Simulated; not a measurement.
Reactions of CH6BNSi (`[SiH3]B1CN1`).

Gas-phase electronic energies from the program, PBE0-D4/def2-TZVP geometries. CCSD(T)/CBS adds triple-zeta CCSD(T) − MP2 to the extrapolated MP2 energy (def2 sets, frozen cores). This one scheme is used for every species. DFT in def2-TZVPP. B3LYP here is the variant with VWN-RPA as its local correlation; programs differ in this. Elements past krypton have def2 core potentials. For Ge, Se, Sn outer-core shells are correlated without core-valence functions, which leaves a few kJ/mol of doubt a bond. Scalar relativity is left out up to krypton. Each species was taken in one conformer, which may not be the lowest.

```
                                                                           reaction  B3LYP-D4 (kJ/mol)  PBE-D4 (kJ/mol)  CCSD(T)/CBS(def2) (kJ/mol)
           `[SiH3]B1CN1` + `[OH][Zn][O][SiH3]` → `[SiH3][O][Zn][O][SiH3]` + `B1CN1`               -106              -81                        -108
                        `[SiH3]B1CN1` + `N1[SiH2]P1` → `[SiH3]N1[SiH2]P1` + `B1CN1`                -76              -57                         -75
                                                      `[SiH3]B1CN1` → `[SiH3]N1BC1`                -73              -55                         -72
                        `[SiH3]B1CN1` + `C[S][SnH3]` → `[SiH3][S][SnH3]` + `CB1CN1`               -129             -123                        -132
                              `[SiH3]B1CN1` + `FC=[Se]` → `FB1CN1` + `[SiH3]C=[Se]`               -158             -138                        -168
`[SiH3]B1CN1` + `Cl[CH2][GeH]([Cl])[Cl]` → `Cl[SiH2]B1CN1` + `[CH3][GeH]([Cl])[Cl]`               -177             -172                        -181
     `[SiH3]B1CN1` + `[F][GeH]1[BH][CH2]1` → `[F][Ge]1([SiH3])[BH][CH2]1` + `B1CN1`                -29              -28                         -27
                        `[SiH3]B1CN1` + `BN[SiH2]F` → `BN([SiH3])[SiH2]F` + `B1CN1`                -38              -23                         -41
                          `[SiH3]B1CN1` + `CS[SiH2]O` → `CS[SiH2][SiH3]` + `OB1CN1`                 -7              -15                           0
                            `[SiH3]B1CN1` + `O[SiH2]F` → `OB1CN1` + `F[SiH2][SiH3]`                 14                5                          24
```

Largest T1 diagnostic: 0.016, for `[OH][Zn][O][SiH3]`.

Wall times of runs on species here (4 to 12 atoms): PBE-D4/def2-TZVPP single point (25 runs), 0.8 to 7.5 s each on 2 to 4 threads, plus one NVIDIA H100 GPU for one of the runs; B3LYP-D4/def2-TZVPP single point (25 runs), 1.2 to 7.5 s each on 2 to 4 threads, plus one NVIDIA H100 GPU for one of the runs; PBE0-D4/def2-TZVP relaxation (25 runs), 5.5 to 67 s each on 2 to 4 threads, plus one NVIDIA H100 GPU for one of the runs; PBE0-D4/def2-TZVP vibrational analysis (23 runs), 20 s to 3.1 min each on 2 to 4 threads, plus one NVIDIA H100 GPU for one of the runs. They ran on various AMD EPYC, Arm Neoverse and Intel Xeon processors (where recorded). Some hosts and some GPUs were shared, and the program was a development build.
